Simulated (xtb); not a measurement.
xtb input (GFN1-xTB):

```bash
xtb mol.xyz --gfn 1 --sp --chrg 1 --uhf 0
```
mol.xyz:
```
3

Bi     0.20241205     0.09192565     0.07165577
F     -1.09530629     0.66388195    -1.26837122
F     -0.77138265    -1.51164069     0.60754579
```

End of the output:

```
         :::::::::::::::::::::::::::::::::::::::::::::::::::::
         ::                     SUMMARY                     ::
         :::::::::::::::::::::::::::::::::::::::::::::::::::::
         :: total energy             -11.991922137241 Eh    ::
         :: gradient norm              0.012335001023 Eh/a0 ::
         :: HOMO-LUMO gap              2.585670035010 eV    ::
         ::.................................................::
         :: SCC energy               -11.994743683468 Eh    ::
         :: -> electrostatic           0.255484471121 Eh    ::
         :: repulsion energy           0.003252596447 Eh    ::
         :: dispersion energy         -0.000431050220 Eh    ::
         :: halogen bond corr.         0.000000000000 Eh    ::
         :: add. restraining           0.000000000000 Eh    ::
         :: total charge               1.000000000000 e     ::
         :::::::::::::::::::::::::::::::::::::::::::::::::::::

           -------------------------------------------------
          |                Property Printout                |
           -------------------------------------------------

    * Orbital Energies and Occupations

         #    Occupation            Energy/Eh            Energy/eV
      -------------------------------------------------------------
         1        2.0000           -1.3401622             -36.4677
         2        2.0000           -1.0709542             -29.1421
         3        2.0000           -1.0543726             -28.6909
         4        2.0000           -0.8031248             -21.8541
         5        2.0000           -0.7969401             -21.6858
         6        2.0000           -0.7958664             -21.6566
         7        2.0000           -0.7756383             -21.1062
         8        2.0000           -0.7737371             -21.0545
         9        2.0000           -0.7664409             -20.8559 (HOMO)
        10                         -0.6714193             -18.2702 (LUMO)
        11                         -0.5189125             -14.1203
        12                         -0.5135663             -13.9749
      -------------------------------------------------------------
                  HL-Gap            0.0950216 Eh            2.5857 eV
             Fermi-level           -0.7189301 Eh          -19.5631 eV

  Mulliken/CM5 charges         n(s)   n(p)   n(d)
     1Bi    1.40231  1.50753   1.992  1.605  0.000
     2F    -0.20116 -0.25376   1.859  5.342  0.000
     3F    -0.20116 -0.25376   1.859  5.342  0.000

Wiberg/Mayer (AO) data.
largest (>0.10) Wiberg bond orders for each atom

 ---------------------------------------------------------------------------
     #   Z sym  total        # sym  WBO       # sym  WBO       # sym  WBO
Note: The following floating-point exceptions are signalling: IEEE_UNDERFLOW_FLAG IEEE_DENORMAL
normal termination of xtb
 ---------------------------------------------------------------------------
     1  83 Bi   2.323 --     3 F    1.162     2 F    1.162
     2   9 F    1.273 --     1 Bi   1.162     3 F    0.111
     3   9 F    1.273 --     1 Bi   1.162     2 F    0.111
 ---------------------------------------------------------------------------

Topologies differ in total number of bonds
Writing topology from bond orders to xtbtopo.mol

 dipole moment from electron density (au)
     X       Y       Z
   1.5442   0.7013   0.5467  total (Debye):    4.529

           -------------------------------------------------
          | TOTAL ENERGY              -11.991922137241 Eh   |
          | GRADIENT NORM               0.012335001023 Eh/α |
          | HOMO-LUMO GAP               2.585670035010 eV   |
           -------------------------------------------------

------------------------------------------------------------------------
------------------------------------------------------------------------
 total:
 SCF:
```

It need not be the lowest isomer of its formula.
